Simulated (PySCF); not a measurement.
Input for PySCF:
```python
from pyscf import gto, scf, cc

mol = gto.Mole()
mol.atom = '''
    B     0.00000000    0.00000000    0.00000000
    H    -0.00000000   -0.00000000   -1.17535462
    H     0.00000000    0.00000000    1.17535462
'''
mol.basis = 'sto-3g'
mol.charge = 1
mol.verbose = 4
mol.build()

mf = scf.RHF(mol)
mf.kernel()

mycc = cc.CCSD(mf)
mycc.level_shift = 0.2
mycc.kernel()
et = mycc.ccsd_t()
print('E(CCSD(T)) = %.10f' % (mycc.e_tot + et))
mf.analyze()
```

Problem. Predict the number of basis functions from CCSD(T)/STO-3G run with PySCF.

Solution. 7

Problem. Predict the T1 diagnostic from CCSD(T)/STO-3G.

Solution. 0.003

Problem. What SCF-reference HOMO-LUMO gap does CCSD(T)/STO-3G give?

Solution. 19.75 eV

Problem. Estimate the SCF-reference HOMO energy that CCSD(T)/STO-3G returns for this input.

Solution. -24.70 eV

Problem. What is the computed coupled-cluster correlation energy (without the perturbative part) (CCSD(T)/STO-3G)?

Solution. -0.0401 Eh

Problem. Predict the total energy from CCSD(T)/STO-3G.

Solution. -50.429327 Ry
